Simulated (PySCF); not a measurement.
PySCF input file for CH3ClF2OSi, SMILES OC[Si](F)(F)Cl, PBE/def2-TZVP. Coordinates come from a B3LYP-D3(BJ)/def2-SVP optimisation. This is a generated structure with no PubChem entry under its InChIKey; it may be hypothetical. The values are those of a single conformer.

```python
import numpy as np
from pyscf import gto, scf, dft, lo
from pyscf.data import radii
from pyscf.prop.polarizability import rks as pol

mol = gto.M(
    atom='''
    O    -2.36418457    0.16180900    0.17325128
    C    -1.45737142   -0.85829443   -0.20254602
    Si    0.31478780   -0.35687183    0.12529187
    F     0.67605834   -0.32168495    1.69328481
    F     1.35896190   -1.36966353   -0.56941499
    Cl    0.60830234    1.53132009   -0.63811623
    H    -2.14899077    0.95947352   -0.33088319
    H    -1.56316062   -1.16817010   -1.26301787
    H    -1.69349451   -1.75010819    0.40222822
    ''',
    basis='def2-TZVP',
    charge=0,
    spin=0,
    max_memory=1600,
    verbose=4,
)
mf = dft.RKS(mol, xc='pbe').density_fit(auxbasis='def2-universal-jkfit')
mf.grids.level = 3
mf.conv_tol = 1e-10
mf.max_cycle = 100
mf.kernel()
mf.analyze()

# [left out here: the lines that compute and print the populations, bond orders and multipoles]
```

Program output:

```
PySCF version 2.14.0

[INPUT] verbose = 4
[INPUT] num. atoms = 9
[INPUT] num. electrons = 66
[INPUT] charge = 0
[INPUT] spin (= nelec alpha-beta = 2S) = 0
[INPUT] symmetry False subgroup None
[INPUT] Mole.unit = angstrom
[INPUT] Symbol           X                Y                Z      unit          X                Y                Z       unit  Magmom
[INPUT]  1 O     -2.364184570000   0.161809000000   0.173251280000 AA   -4.467661345223   0.305774694490   0.327397469930 Bohr   0.0
[INPUT]  2 C     -1.457371420000  -0.858294430000  -0.202546020000 AA   -2.754032845568  -1.621941406940  -0.382756505421 Bohr   0.0
[INPUT]  3 Si     0.314787800000  -0.356871830000   0.125291870000 AA    0.594862729354  -0.674390020272   0.236767319935 Bohr   0.0
[INPUT]  4 F      0.676058340000  -0.321684950000   1.693284810000 AA    1.277565106828  -0.607896453894   3.199844541786 Bohr   0.0
[INPUT]  5 F      1.358961900000  -1.369663530000  -0.569414990000 AA    2.568065804719  -2.588288954505  -1.076038382322 Bohr   0.0
[INPUT]  6 Cl     0.608302340000   1.531320090000  -0.638116230000 AA    1.149524823532   2.893775579144  -1.205864910340 Bohr   0.0
[INPUT]  7 H     -2.148990770000   0.959473520000  -0.330883190000 AA   -4.061003999518   1.813142176572  -0.625278608322 Bohr   0.0
[INPUT]  8 H     -1.563160620000  -1.168170100000  -1.263017870000 AA   -2.953945460505  -2.207521555906  -2.386757864732 Bohr   0.0
[INPUT]  9 H     -1.693494510000  -1.750108190000   0.402228220000 AA   -3.200240817355  -3.307225167458   0.760101175371 Bohr   0.0

nuclear repulsion = 397.945400223451
number of shells = 82
number of NR pGTOs = 334
number of NR cGTOs = 216
basis = def2-TZVP
ecp = {}


[settings echo left out]
init E= -1064.65940735692
  HOMO = -0.326519247929119  LUMO = -0.0502538181501269  gap/eV = 7.51757
cycle= 1 E= -1064.02342990287  delta_E= 0.636  |g|= 1.05  |ddm|= 2.59
  HOMO = -0.106937548076885  LUMO = -0.0117666495175383  gap/eV = 2.58973
cycle= 2 E= -1063.33422333199  delta_E= 0.689  |g|= 2.27  |ddm|= 2.39
  HOMO = -0.248704709485933  LUMO = -0.0211990763621177  gap/eV = 6.19074
cycle= 3 E= -1064.20044449284  delta_E= -0.866  |g|= 0.18  |ddm|= 1.86
  HOMO = -0.24725830978759  LUMO = -0.0277839861428759  gap/eV = 5.97220
cycle= 4 E= -1064.20616343932  delta_E= -0.00572  |g|= 0.0969  |ddm|= 0.196
  HOMO = -0.247457699944896  LUMO = -0.0264517934154149  gap/eV = 6.01388
cycle= 5 E= -1064.20777326925  delta_E= -0.00161  |g|= 0.0306  |ddm|= 0.0629
  HOMO = -0.246166671485632  LUMO = -0.0254770907344897  gap/eV = 6.00527
cycle= 6 E= -1064.20792107122  delta_E= -0.000148  |g|= 0.00971  |ddm|= 0.0216
  HOMO = -0.246843006961214  LUMO = -0.0256588487633025  gap/eV = 6.01873
cycle= 7 E= -1064.20793550932  delta_E= -1.44e-05  |g|= 0.00327  |ddm|= 0.00749
  HOMO = -0.246769298212079  LUMO = -0.0256536184576726  gap/eV = 6.01686
cycle= 8 E= -1064.20793754785  delta_E= -2.04e-06  |g|= 0.00053  |ddm|= 0.00236
  HOMO = -0.24680466076709  LUMO = -0.0256506240497903  gap/eV = 6.01791
cycle= 9 E= -1064.20793760134  delta_E= -5.35e-08  |g|= 0.000186  |ddm|= 0.000558
  HOMO = -0.246811587381913  LUMO = -0.0256499776462249  gap/eV = 6.01811
cycle= 10 E= -1064.20793760801  delta_E= -6.67e-09  |g|= 9.53e-05  |ddm|= 0.000184
  HOMO = -0.246809819316141  LUMO = -0.0256523159632351  gap/eV = 6.01800
cycle= 11 E= -1064.20793760957  delta_E= -1.56e-09  |g|= 3.08e-05  |ddm|= 6.53e-05
  HOMO = -0.246811006268246  LUMO = -0.0256526897364193  gap/eV = 6.01802
cycle= 12 E= -1064.2079376097  delta_E= -1.3e-10  |g|= 1.25e-05  |ddm|= 2.28e-05
  HOMO = -0.246809714813914  LUMO = -0.0256520633126517  gap/eV = 6.01801
cycle= 13 E= -1064.20793760973  delta_E= -3.3e-11  |g|= 1.47e-06  |ddm|= 9.84e-06
  HOMO = -0.246809728620306  LUMO = -0.0256521662467984  gap/eV = 6.01800
Extra cycle  E= -1064.20793760973  delta_E= 6.82e-13  |g|= 2.73e-06  |ddm|= 2.56e-06
converged SCF energy = -1064.20793760973
**** SCF Summaries ****
Total Energy =                       -1064.207937609731744
Nuclear Repulsion Energy =             397.945400223450690
One-electron Energy =                -2265.129191732979962
Two-electron Energy =                  802.975853899797585
Two-electron Coulomb Energy =          887.687171281630754
DFT Exchange-Correlation Energy =      -84.711317381833169
HOMO-LUMO gap [eV] =                     6.018003800987746
**** MO energy ****
MO #1   energy= -100.678769278348  occ= 2
MO #2   energy= -65.5026776584165  occ= 2
MO #3   energy= -24.2725671334548  occ= 2
MO #4   energy= -24.2707128394301  occ= 2
MO #5   energy= -18.7788590195472  occ= 2
MO #6   energy= -9.95306665574941  occ= 2
MO #7   energy= -9.19417094055531  occ= 2
MO #8   energy= -7.01437687345616  occ= 2
MO #9   energy= -7.008784627262    occ= 2
MO #10  energy= -7.00854727737614  occ= 2
MO #11  energy= -5.13956273862519  occ= 2
MO #12  energy= -3.55147513116862  occ= 2
MO #13  energy= -3.55122879253899  occ= 2
MO #14  energy= -3.5474703383274   occ= 2
[...]
pop of  1 C 4s            0.00263
pop of  1 C 5s            0.00027
pop of  1 C 2px           1.06552
pop of  1 C 2py           0.98684
pop of  1 C 2pz           1.13218
pop of  1 C 3px           0.00459
pop of  1 C 3py           0.00372
pop of  1 C 3pz           0.00393
pop of  1 C 4px           0.00178
pop of  1 C 4py           0.00069
pop of  1 C 4pz           0.00051
pop of  1 C 3dxy          0.00198
pop of  1 C 3dyz          0.00295
pop of  1 C 3dz^2         0.00195
pop of  1 C 3dxz          0.00202
pop of  1 C 3dx2-y2       0.00486
pop of  1 C 4dxy          0.00056
pop of  1 C 4dyz          0.00020
pop of  1 C 4dz^2         0.00033
pop of  1 C 4dxz          0.00061
pop of  1 C 4dx2-y2       0.00040
pop of  1 C 4f-3          0.00041
pop of  1 C 4f-2          0.00005
pop of  1 C 4f-1          0.00046
pop of  1 C 4f+0          0.00073
pop of  1 C 4f+1          0.00017
pop of  1 C 4f+2          0.00012
pop of  1 C 4f+3          0.00049
pop of  2 Si 1s           1.99998
pop of  2 Si 2s           1.99958
pop of  2 Si 3s           0.87378
pop of  2 Si 4s           0.01130
pop of  2 Si 5s           0.00063
pop of  2 Si 2px          1.99981
pop of  2 Si 2py          1.99980
pop of  2 Si 2pz          1.99980
pop of  2 Si 3px          0.60556
pop of  2 Si 3py          0.54279
pop of  2 Si 3pz          0.45846
pop of  2 Si 4px          0.01425
pop of  2 Si 4py          0.01539
pop of  2 Si 4pz          0.01432
pop of  2 Si 5px          0.00190
pop of  2 Si 5py          0.00135
pop of  2 Si 5pz          0.00251
pop of  2 Si 6px          0.00020
pop of  2 Si 6py          0.00011
pop of  2 Si 6pz          0.00023
pop of  2 Si 3dxy         0.01126
pop of  2 Si 3dyz         0.01722
pop of  2 Si 3dz^2        0.01293
pop of  2 Si 3dxz         0.01235
pop of  2 Si 3dx2-y2      0.01369
pop of  2 Si 4dxy         0.00386
pop of  2 Si 4dyz         0.00389
pop of  2 Si 4dz^2        0.00526
pop of  2 Si 4dxz         0.00411
pop of  2 Si 4dx2-y2      0.00423
pop of  2 Si 4f-3         0.00119
pop of  2 Si 4f-2         0.00063
pop of  2 Si 4f-1         0.00197
pop of  2 Si 4f+0         0.00125
pop of  2 Si 4f+1         0.00110
pop of  2 Si 4f+2         0.00067
pop of  2 Si 4f+3         0.00131
pop of  3 F 1s            1.99995
pop of  3 F 2s            1.84609
pop of  3 F 3s            0.00233
pop of  3 F 4s            0.00052
pop of  3 F 5s            0.00006
pop of  3 F 2px           1.90486
pop of  3 F 2py           1.91031
pop of  3 F 2pz           1.77864
pop of  3 F 3px           0.00213
pop of  3 F 3py           0.00188
pop of  3 F 3pz           0.00038
pop of  3 F 4px           0.00019
pop of  3 F 4py           0.00016
pop of  3 F 4pz           0.00113
pop of  3 F 3dxy          0.00015
pop of  3 F 3dyz          0.00198
pop of  3 F 3dz^2         0.00443
pop of  3 F 3dxz          0.00231
pop of  3 F 3dx2-y2       0.00015
pop of  3 F 4dxy          0.00003
pop of  3 F 4dyz          0.00034
pop of  3 F 4dz^2         0.00083
pop of  3 F 4dxz          0.00040
pop of  3 F 4dx2-y2       0.00003
pop of  3 F 4f-3          0.00000
pop of  3 F 4f-2          0.00001
pop of  3 F 4f-1          0.00006
pop of  3 F 4f+0          0.00015
pop of  3 F 4f+1          0.00009
pop of  3 F 4f+2          0.00001
pop of  3 F 4f+3          0.00000
pop of  4 F 1s            1.99995
pop of  4 F 2s            1.84678
pop of  4 F 3s            0.00245
pop of  4 F 4s            0.00052
pop of  4 F 5s            0.00007
pop of  4 F 2px           1.85779
pop of  4 F 2py           1.85401
pop of  4 F 2pz           1.88597
pop of  4 F 3px           0.00163
pop of  4 F 3py           0.00140
pop of  4 F 3pz           0.00135
pop of  4 F 4px           0.00055
pop of  4 F 4py           0.00056
pop of  4 F 4pz           0.00039
pop of  4 F 3dxy          0.00270
pop of  4 F 3dyz          0.00163
pop of  4 F 3dz^2         0.00117
pop of  4 F 3dxz          0.00176
pop of  4 F 3dx2-y2       0.00163
pop of  4 F 4dxy          0.00051
pop of  4 F 4dyz          0.00030
pop of  4 F 4dz^2         0.00021
pop of  4 F 4dxz          0.00032
pop of  4 F 4dx2-y2       0.00027
pop of  4 F 4f-3          0.00006
pop of  4 F 4f-2          0.00009
pop of  4 F 4f-1          0.00003
pop of  4 F 4f+0          0.00004
pop of  4 F 4f+1          0.00003
pop of  4 F 4f+2          0.00003
pop of  4 F 4f+3          0.00005
pop of  5 Cl 1s           1.99999
pop of  5 Cl 2s           1.99963
pop of  5 Cl 3s           1.86204
pop of  5 Cl 4s           0.00164
pop of  5 Cl 5s           0.00022
pop of  5 Cl 2px          1.99989
pop of  5 Cl 2py          1.99987
pop of  5 Cl 2pz          1.99989
pop of  5 Cl 3px          1.90309
pop of  5 Cl 3py          1.61336
pop of  5 Cl 3pz          1.85979
pop of  5 Cl 4px          0.00169
pop of  5 Cl 4py          0.00230
pop of  5 Cl 4pz          0.00111
pop of  5 Cl 5px          0.00018
pop of  5 Cl 5py          0.00062
pop of  5 Cl 5pz          0.00024
pop of  5 Cl 6px          0.00014
pop of  5 Cl 6py          0.00013
pop of  5 Cl 6pz          0.00009
pop of  5 Cl 3dxy         0.00390
pop of  5 Cl 3dyz         0.00677
pop of  5 Cl 3dz^2        0.00285
pop of  5 Cl 3dxz         0.00086
pop of  5 Cl 3dx2-y2      0.00753
pop of  5 Cl 4dxy         0.00041
pop of  5 Cl 4dyz         0.00047
pop of  5 Cl 4dz^2        0.00028
pop of  5 Cl 4dxz         0.00013
pop of  5 Cl 4dx2-y2      0.00043
pop of  5 Cl 4f-3         0.00044
pop of  5 Cl 4f-2         0.00015
pop of  5 Cl 4f-1         0.00032
pop of  5 Cl 4f+0         0.00024
pop of  5 Cl 4f+1         0.00002
pop of  5 Cl 4f+2         0.00046
pop of  5 Cl 4f+3         0.00028
pop of  6 H 1s            0.64425
pop of  6 H 2s            0.00741
pop of  6 H 3s            0.00611
pop of  6 H 2px           0.00151
pop of  6 H 2py           0.00083
pop of  6 H 2pz           0.00164
pop of  7 H 1s            0.86817
pop of  7 H 2s            0.00419
pop of  7 H 3s            0.00274
pop of  7 H 2px           0.00024
pop of  7 H 2py           0.00021
pop of  7 H 2pz           0.00071
pop of  8 H 1s            0.84160
pop of  8 H 2s            0.00465
pop of  8 H 3s            0.00282
pop of  8 H 2px           0.00020
pop of  8 H 2py           0.00042
pop of  8 H 2pz           0.00033
 [note: PySCF takes these on meta-Lowdin orbitals]
 ** Mulliken atomic charges  **
charge of    0O =     -0.49971
charge of    1C =     -0.27830
charge of    2Si =      1.36133
charge of    3F =     -0.45958
charge of    4F =     -0.46424
charge of    5Cl =     -0.27145
charge of    6H =      0.33824
charge of    7H =      0.12373
charge of    8H =      0.14999
Dipole moment(X, Y, Z, Debye): -0.91730, -0.11767, -1.36064
Mulliken charges [-0.3903 -0.1716  0.7304 -0.255  -0.2626 -0.2077  0.3012  0.1211  0.1345] spin [0. 0. 0. 0. 0. 0. 0. 0. 0.]
lowdin charges [-0.0125 -0.4761 -0.3157  0.0479  0.0426  0.2671  0.1681  0.1325  0.1462] spin [0. 0. 0. 0. 0. 0. 0. 0. 0.]
meta_lowdin charges [-0.4997 -0.2783  1.3613 -0.4596 -0.4642 -0.2715  0.3382  0.1237  0.15  ] spin [0. 0. 0. 0. 0. 0. 0. 0. 0.]
IAO charges [-0.526  -0.385   1.5141 -0.4955 -0.5008 -0.2947  0.3568  0.1509  0.1801] spin [0. 0. 0. 0. 0. 0. 0. 0. 0.]
bond order O1-C2: Mayer 1.033, Wiberg (Lowdin) 1.620
bond order O1-Si3: Mayer 0.086, Wiberg (Lowdin) 0.162
bond order C2-Si3: Mayer 1.021, Wiberg (Lowdin) 1.124
bond order Si3-F4: Mayer 1.181, Wiberg (Lowdin) 1.748
bond order Si3-F5: Mayer 1.170, Wiberg (Lowdin) 1.740
bond order Si3-Cl6: Mayer 1.175, Wiberg (Lowdin) 1.818
bond order O1-H7: Mayer 0.885, Wiberg (Lowdin) 1.013
bond order C2-H7: Mayer 0.011, Wiberg (Lowdin) 0.101
bond order C2-H8: Mayer 0.910, Wiberg (Lowdin) 0.870
bond order C2-H9: Mayer 0.924, Wiberg (Lowdin) 0.864
dipole / D [-0.9173 -0.1177 -1.3606] traceless quadrupole (Buckingham) / D A [[-4.4814  1.7041  3.5752]
 [ 1.7041  5.2453 -1.677 ]
 [ 3.5752 -1.677  -0.7639]]
ESP charges [-0.4798 -0.1409  0.4484 -0.1754 -0.1963 -0.101   0.364   0.0985  0.1827]
Isotropic polarizability 51.6301363254
Polarizability anisotropy 10.1584651543
```

The calculation finished and met its thresholds.

Cost: around 70 core-seconds (rough).
